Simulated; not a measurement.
CH3BO (SMILES B.[C-]#[O+]) moved off its minimum; all values from the program, cores frozen in correlated methods.
(charge 0, multiplicity 1)
```xyz
6

B     -1.22831     0.03268    -0.37076
H     -1.98352    -0.48239     0.59678
H     -1.41825     0.94334    -0.70418
H     -1.22038    -0.83392    -1.36030
O      1.23101    -0.01777     0.45881
C      0.19430    -0.01380     0.11517
```

Forces at HF/def2-TZVPP (eV/Å):

```tsv
atom	Fx	Fy	Fz
B1	-1.281	-9.930	1.939
H2	1.375	1.031	-1.371
H3	-1.794	7.937	-2.578
H4	0.226	1.108	1.368
O5	1.158	-0.121	0.356
C6	0.316	-0.025	0.286
```

**Question.** Give the forces (eV/Å), the total energy and the dipole at CCSD(T)/cc-pVTZ.

**Answer.** 
```
atom      Fx      Fy      Fz
----  ------  ------  ------
B1    -0.512  -9.703   2.241
H2     1.267   0.936  -1.331
H3    -1.794   7.851  -2.616
H4     0.170   1.041   1.296
O5     5.498  -0.125   1.805
C6    -4.629   0.000  -1.394
```
Energy -139.6897 hartree, dipole 2.13 D.
